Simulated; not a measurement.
Computed with an electronic-structure code on PBE0-D4/def2-TZVP structures; ΔE is electronic, products minus reactants. CBS: MP2 limit from def2 TZ/QZ plus the TZ coupled-cluster correction, frozen cores. This one scheme is used for every species. Functionals use def2-TZVPP. B3LYP here is the variant with VWN-RPA as its local correlation; programs differ in this. Each species was taken in one conformer, which may not be the lowest.

Reaction (cleavage of the Si–Si bond): `FC([SiH3])[SiH2][SiH3]` + H–F → `F[SiH2]C(F)[SiH3]` + SiH₄

`FC([SiH3])[SiH2][SiH3]`:

```xyz
14

F    -0.022    0.419    2.097
C    -0.137    1.063    0.850
Si    1.599    1.347    0.147
Si   -1.308    0.048   -0.254
Si   -0.521   -2.132   -0.581
H    -0.603    2.041    1.031
H     2.263    0.041   -0.093
H     2.408    2.148    1.100
H     1.462    2.080   -1.139
H    -2.657    0.013    0.375
H    -1.413    0.762   -1.557
H    -1.534   -2.906   -1.348
H    -0.288   -2.803    0.724
H     0.750   -2.119   -1.353
```

H–F:

```xyz
2

F     0.098   -0.186   -0.409
H    -0.098    0.186    0.409
```

`F[SiH2]C(F)[SiH3]`:

```xyz
11

F     0.488    2.320    0.365
Si    1.240    0.911    0.497
C    -0.079   -0.432    0.604
F     0.617   -1.642    0.808
Si   -1.210   -0.610   -0.908
H     2.065    0.928    1.727
H     2.083    0.715   -0.705
H    -0.703   -0.255    1.490
H    -0.385   -0.839   -2.121
H    -2.137   -1.751   -0.707
H    -1.978    0.654   -1.051
```

SiH₄:

Z-matrix (Å, degrees):
```
Si
H 1 1.485
H 1 1.485 2 109.5
H 1 1.485 2 109.5 3 -120.0
H 1 1.485 2 109.5 3 120.0
```

```json
{"level": "PBE-D4", "ΔE (kJ/mol)": "-107.0", "difference from CCSD(T)/CBS": "21.3"}
{"level": "r2SCAN-D4", "ΔE (kJ/mol)": "-129.3", "difference from CCSD(T)/CBS": "-1.0"}
{"level": "PBE0-D4", "ΔE (kJ/mol)": "-112.1", "difference from CCSD(T)/CBS": "16.2"}
{"level": "B3LYP-D4", "ΔE (kJ/mol)": "-132.0", "difference from CCSD(T)/CBS": "-3.7"}
{"level": "ωB97X-V", "ΔE (kJ/mol)": "-132.8", "difference from CCSD(T)/CBS": "-4.5"}
{"level": "ωB97M-V", "ΔE (kJ/mol)": "-136.9", "difference from CCSD(T)/CBS": "-8.6"}
{"level": "B2PLYP", "ΔE (kJ/mol)": "-142.5", "difference from CCSD(T)/CBS": "-14.2"}
{"level": "PBE", "ΔE (kJ/mol)": "-114.4", "difference from CCSD(T)/CBS": "13.9"}
{"level": "r2SCAN", "ΔE (kJ/mol)": "-131.5", "difference from CCSD(T)/CBS": "-3.2"}
{"level": "PBE0", "ΔE (kJ/mol)": "-118.9", "difference from CCSD(T)/CBS": "9.4"}
{"level": "B3LYP", "ΔE (kJ/mol)": "-143.8", "difference from CCSD(T)/CBS": "-15.5"}
{"level": "HF/def2-TZVPP", "ΔE (kJ/mol)": "-167.2", "difference from CCSD(T)/CBS": "-38.9"}
{"level": "MP2/def2-TZVPP", "ΔE (kJ/mol)": "-134.7", "difference from CCSD(T)/CBS": "-6.4"}
{"level": "SCS-MP2/def2-TZVPP", "ΔE (kJ/mol)": "-143.3", "difference from CCSD(T)/CBS": "-15.0"}
{"level": "CCSD/def2-TZVPP", "ΔE (kJ/mol)": "-135.1", "difference from CCSD(T)/CBS": "-6.8"}
{"level": "CCSD(T)/def2-TZVPP", "ΔE (kJ/mol)": "-130.0", "difference from CCSD(T)/CBS": "-1.7"}
{"level": "HF/def2-QZVPP", "ΔE (kJ/mol)": "-169.6", "difference from CCSD(T)/CBS": "-41.3"}
{"level": "MP2/def2-QZVPP", "ΔE (kJ/mol)": "-134.5", "difference from CCSD(T)/CBS": "-6.2"}
{"level": "SCS-MP2/def2-QZVPP", "ΔE (kJ/mol)": "-143.0", "difference from CCSD(T)/CBS": "-14.7"}
{"level": "HF/CBS(def2)", "ΔE (kJ/mol)": "-169.9", "difference from CCSD(T)/CBS": "-41.6"}
{"level": "MP2/CBS(def2)", "ΔE (kJ/mol)": "-133.0", "difference from CCSD(T)/CBS": "-4.7"}
{"level": "CCSD/CBS(def2)", "ΔE (kJ/mol)": "-133.4", "difference from CCSD(T)/CBS": "-5.1"}
{"level": "CCSD(T)/CBS", "ΔE (kJ/mol)": "-128.3", "difference from CCSD(T)/CBS": "0"}
```

Largest T1 diagnostic among the species: 0.013.

From PBE to PBE0 (25 % exact exchange), in def2-TZVPP and without D4, ΔE moves by −4.5 kJ/mol. The D4 term adds +11.8 kJ/mol with B3LYP and +6.8 kJ/mol with PBE0; it sums over pairs of atoms, weighted by their polarisabilities, and B3LYP, whose exchange is more repulsive, gets the larger term.

CCSD(T)/CBS has its own doubt, a few kJ/mol and more with outer-core shells, so smaller differences from it don't rank the levels.

Wall times of runs on species here (2 to 14 atoms): B97M-V/def2-TZVPP single point (2 runs), 0.45 to 2 s each on 2 threads; B3LYP-D4/def2-TZVPP single point (4 runs), 0.25 to 5.5 s each on 2 to 4 threads, plus one NVIDIA H100 GPU for one of the runs; wB97X-V/def2-TZVPP single point (4 runs), 0.4 to 8.5 s each on 2 to 4 threads, plus one NVIDIA H100 GPU for one of the runs; CCSD(T)/def2-TZVPP single point (4 runs), 0.25 s to 3.3 min each on 2 to 4 threads, plus one NVIDIA H100 GPU for one of the runs; CCSD(T)/def2-QZVPP single point (2 runs), 0.75 to 12 s each on 2 threads; MP2/def2-QZVPP single point (2 runs), 3.9 to 34 s each on 2 to 4 threads, plus one NVIDIA H100 GPU for one of the runs. They ran on AMD EPYC 7R13 or Arm Neoverse V1 (where recorded). Some hosts and some GPUs were shared with other jobs. The program was a development build.
